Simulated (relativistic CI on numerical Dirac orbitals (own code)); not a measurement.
# Slater and spin-orbit integrals, Ds¹⁰⁸⁺

Method of calculation: Dirac-Coulomb-Breit CI, KLI orbitals optimised for each configuration, QED by a radiative potential, unscaled Slater integrals (own radial code, finite nucleus).

Slater integrals F^k, G^k are unscaled and averaged over j, outside the closed core (none); ζ comes from projecting the Hamiltonian with its Breit term on Σ l·s of the shell.

- 1s2s: G^0(1s,2s) = 1.2243e+06 cm⁻¹; <r>(1s) = 0.01007, <r^2>(1s) = 0.0001474, <r>(2s) = 0.03996, <r^2>(2s) = 0.001962 (bohr units).
- 1s2p: G^1(1s,2p) = 1.0563e+06, ζ(2p) = 5.915e+07 cm⁻¹; <r>(1s) = 0.01007, <r^2>(1s) = 0.0001473, <r>(2p) = 0.03877, <r^2>(2p) = 0.001894 (bohr units).
- 1s3s: G^0(1s,3s) = 306560 cm⁻¹; <r>(1s) = 0.01007, <r^2>(1s) = 0.0001471, <r>(3s) = 0.09769, <r^2>(3s) = 0.01108 (bohr units).

Averages of the first 10 configurations, taken without configuration mixing, which lowers the lowest level and can move excited configurations by several eV; other configurations of the list can lie among them:

```csv
Configuration,Parity,States,Average energy above the lowest level (eV)
1s²,even,1,3
1s2s,even,4,148002
1s2p,odd,12,155333
1s3s,even,4,178868
1s3p,odd,12,181047
1s3d,even,20,182566
1s4s,even,4,189138
1s4p,odd,12,190037
1s4d,even,20,190671
1s4f,odd,28,190872
```

Run time: a run of the calculation behind this took 3.4 s of wall time on one thread (processor not recorded).
